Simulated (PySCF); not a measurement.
Someone meant to run B3LYP/6-31G* in PySCF on C3H3O3, doublet, geometry from GFN2-xTB.

PySCF was given this input:
```python
from pyscf import gto, scf, dft

mol = gto.M(
    atom='''
O     1.95344729   -0.29314803    0.27289880
C     0.79299824   -0.11292920    0.10766848
O     0.23825356    1.07942746   -0.22676979
C    -1.10088334    0.92262526   -0.37404626
C    -1.43919525   -0.48488250   -0.03500315
O    -0.16688872   -1.05061609    0.22414532
H    -1.72009414    1.79256801   -0.35188862
H    -2.07892253   -0.59034314    0.85655697
H    -2.07892253   -0.59034314    0.85655697
H    -1.91699830   -1.03641298   -0.85857754
''',
    basis='6-31g*',
    spin=1,
    verbose=4,
)

mf = dft.UKS(mol)
mf.xc = 'b3lyp'
mf.kernel()
```

Output, abridged:

```
Traceback (most recent call last):
  File "input.py", line 3, in <module>
  File "site-packages/pyscf/gto/mole.py", line 119, in M
  File "site-packages/pyscf/gto/mole.py", line 2604, in build
  File "site-packages/pyscf/gto/mole.py", line 2392, in nelec
RuntimeError: Electron number 46 and spin 1 are not consistent
Note mol.spin = 2S = Nalpha - Nbeta, not 2S+1
```

What went wrong, and how is it mended?

The line of atom 8 was pasted twice. The program stops before any SCF cycle: `RuntimeError: Electron number 46 and spin 1 are not consistent`. Mend: delete the second copy.
```diff
-H    -2.07892253   -0.59034314    0.85655697
```
The mended run converges to -341.72810 Eh.
